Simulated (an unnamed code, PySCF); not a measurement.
Si(H)3(NiPr2) (C6H17NSi), SMILES CC(C)N(C(C)C)[SiH3].

Geometry optimised at r2SCAN-D4/def2-SVP. The isomer is the one that the SMILES or the coordinates give; other isomers of the formula were not compared. The values are those of a single conformer.

Vertical ionisation energy (IE) and electron affinity (EA) in eV. Rows of orbital energies are one-electron estimates. Where ΔSCF, EOM or ADC give a negative EA the extra electron is unbound and the value depends on the basis.

```csv
level,IE,EA
"−ε(HOMO), −ε(LUMO), HF/def2-SVP (PySCF)",9.43,-4.21
"−ε(HOMO), −ε(LUMO), PBE/def2-SVP (PySCF)",4.81,-0.11
"ΔSCF, CAM-B3LYP/def2-SVPD (unnamed code), final states of multiplicity 2 and 2",7.99,-1.65
"ΔSCF, PBE/def2-SVPD (unnamed code), final states of multiplicity 2 and 2",7.72,-1.23
```

Problem. What vertical singlet–triplet gap does ΔSCF give with CAM-B3LYP/def2-SVPD (unnamed code) and with PBE/def2-SVPD (unnamed code)? (Estimate from the structure and the level; the computed values follow.)

Solution. 5.54 and 4.85 eV (triplet above singlet where positive).
